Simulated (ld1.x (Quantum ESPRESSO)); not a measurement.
**Scattering properties, TM potential for promethium (Pm)**

| Property | Result |
| --- | --- |
| Element | promethium |
| Generator | ld1.x (Quantum ESPRESSO) 7.5 |
| Type | norm-conserving Troullier–Martins (Kleinman–Bylander form) |
| Functional | LDA (PZ) |
| Relativity | scalar-relativistic |
| Frozen core | [Kr] 4d10 |
| Valence charge | 15 |
| Reference configuration | 4f5 5s2 5p6 5d0 6s2 6p0 |
| Partial waves | 5s (bound): rc 1.95 bohr; 5d (bound, empty): rc 2.70 bohr; 4f (bound): rc 1.35 bohr; 5p (bound): rc 2.30 bohr |
| Local potential | the p channel |
| Core correction | none |

Occupied shells without a wave of their own: 6s. They enter only through the test configuration that unscreens the potential.

The phase is arctan(r·u′/u) with u = r·R(r), unwrapped; energies in Ry, scanned from -5 to 5 Ry. A pole is an energy at which the radial function vanishes at the test radius. The pseudo phase is shifted by a multiple of π to meet the all-electron one at the reference energy, and phase errors are pseudo minus all-electron; the curves can meet again beyond the range given. Levels narrower than the energy grid can be missing from the lists of poles.

```tsv
channel	radius (bohr)	reference energy (Ry)	poles, all-electron	poles, pseudo	unbroken range about the reference energy with phases within 0.05 rad	phase error 1 Ry above the reference energy (rad)
s	2.95	-3.09	-3.01, 2.83	-3.01, 3.30	below -0.3	+0.001
p	2.95	-1.67	-1.46, 4.12	-1.46, 3.47	below 0.4	-0.005
d	2.95	-0.14	0.76	0.76	below 2.6	-0.002
f	2.95	-0.17	-0.12, 3.50	-0.12, 3.74	below 1.4	+0.003
```

Note: ghost state, extra bound levels that the all-electron valence spectrum of the same l lacks: s at -1011.0 eV. A true bound ghost makes a file unfit for plane-wave use.

Phases in the p channel:

```json
{"E (Ry)": "-5.00", "all-electron": "1.404", "pseudo": "1.404"}
{"E (Ry)": "-4.74", "all-electron": "1.398", "pseudo": "1.398"}
{"E (Ry)": "-4.48", "all-electron": "1.391", "pseudo": "1.391"}
{"E (Ry)": "-4.22", "all-electron": "1.384", "pseudo": "1.384"}
{"E (Ry)": "-3.96", "all-electron": "1.375", "pseudo": "1.375"}
{"E (Ry)": "-3.70", "all-electron": "1.365", "pseudo": "1.365"}
{"E (Ry)": "-3.44", "all-electron": "1.352", "pseudo": "1.352"}
{"E (Ry)": "-3.18", "all-electron": "1.336", "pseudo": "1.336"}
{"E (Ry)": "-2.92", "all-electron": "1.315", "pseudo": "1.314"}
{"E (Ry)": "-2.66", "all-electron": "1.284", "pseudo": "1.283"}
{"E (Ry)": "-2.40", "all-electron": "1.230", "pseudo": "1.229"}
{"E (Ry)": "-2.14", "all-electron": "1.107", "pseudo": "1.104"}
{"E (Ry)": "-1.88", "all-electron": "0.408", "pseudo": "0.401"}
{"E (Ry)": "-1.62", "all-electron": "-1.388", "pseudo": "-1.388"}
{"E (Ry)": "-1.36", "all-electron": "-1.626", "pseudo": "-1.627"}
{"E (Ry)": "-1.10", "all-electron": "-1.710", "pseudo": "-1.713"}
{"E (Ry)": "-0.84", "all-electron": "-1.764", "pseudo": "-1.768"}
{"E (Ry)": "-0.58", "all-electron": "-1.810", "pseudo": "-1.817"}
{"E (Ry)": "-0.32", "all-electron": "-1.859", "pseudo": "-1.870"}
{"E (Ry)": "-0.06", "all-electron": "-1.918", "pseudo": "-1.935"}
{"E (Ry)": "0.20", "all-electron": "-1.996", "pseudo": "-2.029"}
{"E (Ry)": "0.46", "all-electron": "-2.115", "pseudo": "-2.180"}
{"E (Ry)": "0.72", "all-electron": "-2.316", "pseudo": "-2.461"}
{"E (Ry)": "0.98", "all-electron": "-2.692", "pseudo": "-3.014"}
{"E (Ry)": "1.24", "all-electron": "-3.313", "pseudo": "-3.711"}
{"E (Ry)": "1.50", "all-electron": "-3.877", "pseudo": "-4.135"}
{"E (Ry)": "1.76", "all-electron": "-4.191", "pseudo": "-4.348"}
{"E (Ry)": "2.02", "all-electron": "-4.361", "pseudo": "-4.468"}
{"E (Ry)": "2.28", "all-electron": "-4.463", "pseudo": "-4.544"}
{"E (Ry)": "2.54", "all-electron": "-4.530", "pseudo": "-4.597"}
{"E (Ry)": "2.80", "all-electron": "-4.579", "pseudo": "-4.638"}
{"E (Ry)": "3.06", "all-electron": "-4.616", "pseudo": "-4.670"}
{"E (Ry)": "3.32", "all-electron": "-4.646", "pseudo": "-4.698"}
{"E (Ry)": "3.58", "all-electron": "-4.670", "pseudo": "-4.723"}
{"E (Ry)": "3.84", "all-electron": "-4.691", "pseudo": "-4.746"}
{"E (Ry)": "4.10", "all-electron": "-4.711", "pseudo": "-4.769"}
{"E (Ry)": "4.36", "all-electron": "-4.728", "pseudo": "-4.792"}
{"E (Ry)": "4.62", "all-electron": "-4.745", "pseudo": "-4.818"}
{"E (Ry)": "4.88", "all-electron": "-4.762", "pseudo": "-4.848"}
```

Timing: the run behind this needed 3.4 s on one thread (processor not recorded).
